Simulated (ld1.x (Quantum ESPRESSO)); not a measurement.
## Es: PAW pseudisation with LDA (PZ), scalar-relativistic reference atom.

ld1.x (Quantum ESPRESSO) 7.5 input, shortened:

```
&input
   title='Es', zed=99., rel=1, dft='PZ', iswitch=3,
   config='[Rn] 5f11 6d0 7s2 7p0'
 /
 &inputp
   pseudotype=3, lpaw=.true., tm=.true., lloc=-1, rcloc=2.50,
   nlcc=.true., rcore=1.55,
   which_augfun='BESSEL', rmatch_augfun=0.90
 /
8
6S  1  0   2.00   0.00  1.95  2.40  0.0
7S  2  0   2.00   0.00  1.95  2.40  0.0
6P  2  1   6.00   0.00  2.15  3.06  0.0
7P  3  1   0.00   0.00  2.15  3.06  0.0
6D  3  2   0.00   0.00  2.50  2.75  0.0
6D  3  2   0.00   2.80  2.50  2.75  0.0
5F  4  3  11.00   0.00  1.20  1.50  0.0
5F  4  3   0.00   0.40  1.20  1.50  0.0
 &test
   configts(1)='5f11 6s2 6p6 6d0 7s2 7p0'
 /
```

Poles of the logarithmic derivatives, all-electron (AE) and pseudo (PS). s: poles at -4.3, 1.2 (AE) and -4.3, 1.2 (PS) Ry. p: poles at -1.7, 2.7 (AE) and -1.7, -0.6, 1.7 (PS) Ry. d: poles at 0.6 (AE) and 0.6 (PS) Ry. f: poles at -0.3, 3.1 (AE) and -0.3, 3.1 (PS) Ry. Test radius 3.32 bohr.

- Configuration tests: test run stopped at test 3 of 9 (negative rho)
- Lowest eigenvalue of the overlap operator: -1.61 (p channel); it is negative, so in a basis up to 400 Ry S is not positive definite and the file is unfit for use

The ghost test of this file was not conclusive. Its overlap operator is not positive definite in a basis up to 400 Ry (lowest eigenvalue s -0.03, p -1.61, d -0.42), so the file is unfit for use: the generalised eigenproblem breaks down once the basis is large enough, and its test numbers describe a broken file.

The calculation behind this took 2 s of wall time on one thread (processor not recorded).
